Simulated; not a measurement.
Relaxations of different proposals for one formula. H6S2Si2, drawn as [SiH3][SiH](S)S. Multiplicity 1 throughout.

Start A:

```xyz
10

Si     1.5501    -0.0137    -0.0717
Si    -0.6741     0.0336     0.0026
S     -0.6157    -2.0963    -0.0138
S     -0.7003     2.1524     0.0409
H      1.5570    -1.5289     0.0513
H      1.5682     1.4831    -0.0125
H      3.0069    -0.0084     0.0215
H     -2.1630     0.0221    -0.0459
H     -1.7600    -2.9384    -0.0154
H     -1.7690     2.8946     0.0430
```
Charge 0, spin multiplicity 1.

Method: B3LYP (VWN5)-D3(BJ)/def2-TZVP, restricted.

```
                                                                                     start  first stationary point  final structure  point group; torsions H5-Si1-Si2-S3, S4-Si2-S3-H9, S3-Si2-S4-H10 (°)  ΔE (kcal/mol)
-  ---------------------------------------------------------------------------------------  ----------------------  ---------------  --------------------------------------------------------------------  -------------
A                                                     flat 2D drawing with 0.05 A of noise                 minimum       same bonds                                                      C1; -48, 85, -64            1.4
B   torsions set: H5-Si1-Si2-S3 = 180 deg, S4-Si2-S3-H9 = 60 deg, S3-Si2-S4-H10 = -120 deg                 minimum       same bonds                                                    C1; -173, 64, -166            1.2
C     torsions set: H5-Si1-Si2-S3 = 180 deg, S4-Si2-S3-H9 = 60 deg, S3-Si2-S4-H10 = 60 deg                 minimum       same bonds                                                       C1; 172, 55, 61            0.0
D    torsions set: H5-Si1-Si2-S3 = 60 deg, S4-Si2-S3-H9 = 120 deg, S3-Si2-S4-H10 = 120 deg                 minimum       same bonds                                                      C1; 51, -163, 66            0.6
E  torsions set: H5-Si1-Si2-S3 = -120 deg, S4-Si2-S3-H9 = 180 deg, S3-Si2-S4-H10 = -60 deg                 minimum       same bonds                                                     C1; -63, 166, -65            1.2
```

ΔE is the electronic energy of the final structure above the lowest one found. Bonds are judged by distance (1.2 times the sum of covalent radii, 1.32 for bridging hydrogen, 1.5 where pieces are held stiffly; atoms across a flat four-ring of two O, N, S or halogen bridges, and doubly bridged s-block atoms, are not joined). These are local relaxations, not a global search.
